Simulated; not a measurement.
Species: the actinium ion Ac37+. Configuration: [Kr] 4d10 4f5 7s1 (not the ground configuration).

Calculated with a radial shooting solver on a logarithmic mesh with Libxc functionals: scalar-relativistic Kohn-Sham, PBE, spin-unpolarised, spherical densities, finite nucleus; Fermi nuclear charge, rms radius 5.6697 fm.

Energy parts (eV):
part                       energy
total                  -677376.26
kinetic                 788747.05
electron-nucleus      -1629973.98
Hartree                 174331.59
exchange-correlation    -10480.91

Orbitals (lengths in bohr, moments of r in powers of bohr; <r^-3> diverges for s and p1/2):
orbital  occ.  eigenvalue (eV)  <r^-3>       <r^4>  <1/r>
1s          2        -108445.9       -   2.334e-07  115.7
2s          2        -21206.37       -  0.00003246  27.25
2p          6        -18051.52   41310  0.00002862  23.16
3s          2        -6361.533       -    0.001128  10.11
3p          6        -5475.316    9991    0.001304  8.954
3d         10        -4671.198    1142   0.0009940  8.334
4s          2        -2544.085       -     0.01969  4.604
4p          6        -2237.022    2923     0.02513  4.142
4d         10        -1923.989   318.5     0.02800  3.819
4f          5        -1609.060   76.34     0.02384  3.553
7s          1        -566.2371       -       5.514  1.067

The highest occupied level is 7s at -566.24 eV. The electron density at the nucleus is 5.306e+06 e/bohr^3 (large components only). Summed over all electrons, <r^2> = 5.579 bohr^2, which gives a Langevin (diamagnetic) susceptibility term of -4.42 x 10^-6 cm^3/mol. The density falls to 0.001 e/bohr^3 at r = 2.24 bohr.

Cost: the run behind this took 0.11 s on one thread (processor not recorded).
